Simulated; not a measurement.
Basis sets compared for WS2(NMe2)2 (C4H12N2S2W). The state is a singlet with charge 0. Geometry PBE-D4/def2-SVP. The program on 2 threads of AMD EPYC 7R13 on a shared host and a share (18 GiB) of an NVIDIA H100 80GB HBM3; times are rough, and most runs start from earlier orbitals.

Cartesian coordinates in Å:
```
W 0.148 -0.123 1.326
S -0.123 1.523 2.710
S 0.686 -1.975 2.313
N 1.561 0.342 0.053
C 2.584 -0.551 -0.475
C 1.605 1.675 -0.536
H 2.462 -0.698 -1.574
H 2.535 -1.537 0.021
H 3.600 -0.121 -0.306
H 0.825 2.328 -0.101
H 2.594 2.155 -0.347
H 1.452 1.632 -1.640
N -1.519 -0.382 0.333
C -1.748 -1.608 -0.424
C -2.584 0.598 0.168
H -2.703 -2.090 -0.109
H -0.930 -2.335 -0.258
H -1.815 -1.398 -1.518
H -2.391 1.492 0.788
H -2.677 0.916 -0.897
H -3.564 0.161 0.473
```

In the def2 sets W takes a core potential; there is no spin–orbit coupling.

```csv
level,functions,energy (Eh),HOMO (eV),LUMO (eV),wall time
PBE-D4/def2-SVP,212,-1131.7171,-5.31,-3.01,6 s
PBE0-D4/def2-SVP,212,-1131.7408,-6.48,-2.40,8.5 s
```

Q: Estimate the rows for PBE-D4/def2-TZVP (with forces), PBE0-D4/def2-TZVP (with forces).

A: 
```tsv
level	functions	energy (Eh)	HOMO (eV)	LUMO (eV)	wall time
PBE-D4/def2-TZVP (with forces)	372	-1132.3014	-5.37	-3.09	7 s
PBE0-D4/def2-TZVP (with forces)	372	-1132.3193	-6.49	-2.43	12 s
```
